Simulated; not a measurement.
Wavefunction ladder for CH6AlFSi, SMILES `F[SiH2][CH2][AlH2]`

```tsv
atom	x (Å)	y (Å)	z (Å)
F1	0.212	2.791	-0.006
Si2	-0.214	1.332	-0.520
C3	0.380	0.021	0.627
Al4	-0.048	-1.825	0.148
H5	-1.696	1.327	-0.618
H6	0.375	1.167	-1.875
H7	1.471	0.106	0.698
H8	-0.052	0.220	1.615
H9	0.972	-2.665	-0.729
H10	-1.401	-2.474	0.659
```

Total charge 0; spin multiplicity 1. Geometry: relaxed with PBE0-D4/def2-TZVP. It is one conformer, not always the lowest. Frozen core, restricted reference, the Gaussian-basis code of the program. CBS rows extrapolate triple and quadruple zeta; past MP2 they add the triple-zeta difference.

```
     basis     HF (Eh)  MP2 corr.  CCSD corr.       (T)  CCSD(T) total
  def2-SVP           ?   -0.49325           ?  -0.01156              ?
def2-TZVPP           ?   -0.63229    -0.67545         ?              ?
def2-QZVPP  -671.81906   -0.68340           –         –              –
 CBS(def2)  -671.82229   -0.72125    -0.76441     as TZ     -672.60811
```

(1) Fill in the withheld values. (An estimate is asked.)

## Answers

(1) Computed: def2-SVP HF (Eh): -671.42810; def2-SVP CCSD corr.: -0.54040; def2-SVP CCSD(T) total: -671.98006; def2-TZVPP HF (Eh): -671.79564; def2-TZVPP (T): -0.02141; def2-TZVPP CCSD(T) total: -672.49250.

Wall times of runs on this molecule (10 atoms): PBE0-D4/def2-SVP single point, 1.4 s; CCSD(T)/def2-SVP single point, 3.6 s; PBE0-D4/def2-QZVPP single point, 13 s; MP2/def2-QZVPP single point, 28 s; CCSD(T)/def2-TZVPP single point, 1.9 min; PBE0-D4/def2-TZVP vibrational analysis, 2.9 min. They ran on 2 threads of Arm Neoverse V1. The hosts were shared, and the program was a development build.
